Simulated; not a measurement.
Consider the formal exchange of groups at the Si–Si bond: `CN[SiH]([SiH3])Cl` + `IC1CO1` → `[SiH3][C@H]1O[C@@H]1I` + `CN[SiH2]Cl`.

Calculated with an electronic-structure code (gas phase, PBE0-D4/def2-TZVP geometries, no zero-point term in ΔE). CCSD(T)/CBS adds triple-zeta CCSD(T) − MP2 to the extrapolated MP2 energy (def2 sets, frozen cores). DFT in def2-TZVPP. B3LYP here is the variant with VWN-RPA as its local correlation; programs differ in this. def2 core potentials past Kr. For I outer-core shells are correlated without core-valence functions, which leaves a few kJ/mol of doubt a bond. Each species was taken in one conformer, which may not be the lowest.

`CN[SiH]([SiH3])Cl`:

Cartesian coordinates in Å:
```
C 0.518 -1.483 -1.067
N 0.710 -1.111 0.320
Si -0.229 0.035 1.157
Si -0.401 2.039 -0.037
Cl -2.201 -0.561 1.494
H -0.172 -2.325 -1.193
H 0.103 -0.637 -1.621
H 1.470 -1.742 -1.537
H 1.158 -1.828 0.869
H 0.382 0.181 2.500
H -1.205 3.009 0.752
H 0.946 2.616 -0.295
H -1.079 1.807 -1.341
```

`IC1CO1`:

```xyz
7

I     1.852   -0.009   -1.562
C    -0.063    0.047   -0.642
C    -0.196   -0.124    0.795
O    -0.367    1.141    0.150
H    -0.824   -0.279   -1.342
H     0.703   -0.216    1.396
H    -1.104   -0.558    1.205
```

`[SiH3][C@H]1O[C@@H]1I`:

Z-matrix (Å, degrees):
```
Si
C 1 1.880
H 1 1.485 2 108.9
H 1 1.484 2 109.8 3 -119.8
H 1 1.484 2 108.2 3 119.9
O 2 1.452 1 115.8 3 -167.1
C 2 1.462 1 121.6 3 -102.1
H 2 1.089 1 119.0 3 53.6
I 7 2.125 2 120.4 1 151.1
H 7 1.086 2 122.6 1 3.6
```

`CN[SiH2]Cl`:

Z-matrix (Å, degrees):
```
C
N 1 1.450
H 1 1.096 2 113.1
H 1 1.093 2 110.8 3 -122.0
H 1 1.093 2 109.4 3 119.9
Si 2 1.697 1 123.8 3 -88.7
H 2 1.008 1 113.6 3 65.8
Cl 6 2.075 2 114.8 1 68.9
H 6 1.479 2 108.8 1 -48.4
H 6 1.479 2 108.1 1 -172.4
```

Question: Is it downhill or uphill in electronic energy at CCSD(T)/CBS, and by how much? (Estimate.)

Answer: The calculation gave: Uphill: ΔE = +5.4 kJ/mol.

Question: What do these levels give: r2SCAN-D4, ωB97M-V, B2PLYP, B3LYP, HF/def2-TZVPP, CCSD/CBS(def2)? (An estimate is asked.)

Answer: the program gave: r2SCAN-D4 11.7, ωB97M-V 3.7, B2PLYP 3.2, B3LYP 6.2, HF/def2-TZVPP 0.0, CCSD/CBS(def2) 5.1 kJ/mol.

Largest T1 diagnostic among the species: 0.012.

The D4 term adds +3.6 kJ/mol with B3LYP and +2.2 kJ/mol with PBE0; it sums over pairs of atoms, weighted by their polarisabilities, and B3LYP, whose exchange is more repulsive, gets the larger term.

Wall-clock times of runs on species here (7 to 13 atoms): PBE0-D4/def2-TZVPP single point (4 runs), 3.4 to 3.6 s each; r2SCAN-D4/def2-TZVPP single point (4 runs), 3.8 to 6 s each; B97M-V/def2-TZVPP single point (3 runs), 9.5 to 23 s each; PBE0-D4/def2-TZVP relaxation (4 runs), 29 to 32 s each; CCSD(T)/def2-TZVPP single point (4 runs), 95 s to 4.6 min each; PBE0-D4/def2-TZVP vibrational analysis (3 runs), 2 to 6.6 min each. They ran on 2 to 4 threads of Arm Neoverse V1 or Intel Xeon Platinum 8581C (where recorded). Some hosts were shared, and the program was a development build.
